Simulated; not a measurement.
The numbers below are computed, except where a source is named.
Species: Ra19+. Configuration: [Xe] 4f14 5d1 (the NIST ground configuration). Code: a radial shooting solver on a logarithmic mesh with Libxc functionals. Model: scalar-relativistic Kohn-Sham, r2SCAN, spin-polarised, spherical densities, finite nucleus; open shells are filled with parallel spins first (spin-orbit coupling, left out, can overturn this in heavy ions); meta-GGA in the generalised Kohn-Sham scheme; Fermi nuclear charge, rms radius 5.7211 fm.

Normalised radial functions P(r) = r R(r), r in bohr:

```
   r/bohr * 5s up, o 5s down, + 5d down (the largest magnitude, 1.3, reaches the edge; | marks zero, & curves that meet)
 0.002309                             +   &
   0.0035                             +    &
 0.005305                             +     &
 0.008106                             +    &
  0.01229                             +  &
  0.01878                           & |+
  0.02846                      &      | +
  0.04315                    &        |    +
  0.06593                            &|        +
  0.09995                             |          &
   0.1515                             |  +   &
   0.2315               & +           |
   0.3509                +  &         |
   0.5363                             |          +           &
   0.8129                             |                         &+
    1.232                             |      &      +
    1.883                             & +
    2.854                             &
```

5s up: eigenvalue -617.60 eV, 4 radial nodes at r = 0.0166, 0.0679, 0.176, 0.400 bohr, <r> = 0.701 bohr, 90 % of the charge inside 0.981 bohr. 5s down: eigenvalue -615.95 eV, 4 radial nodes at r = 0.0166, 0.0679, 0.176, 0.399 bohr, <r> = 0.700 bohr, 90 % of the charge inside 0.980 bohr. 5d down (empty): eigenvalue -416.77 eV, 2 radial nodes at r = 0.165, 0.452 bohr, <r> = 0.847 bohr, 90 % of the charge inside 1.20 bohr.

Cost: the run behind this took 0.33 s on one thread (processor not recorded).
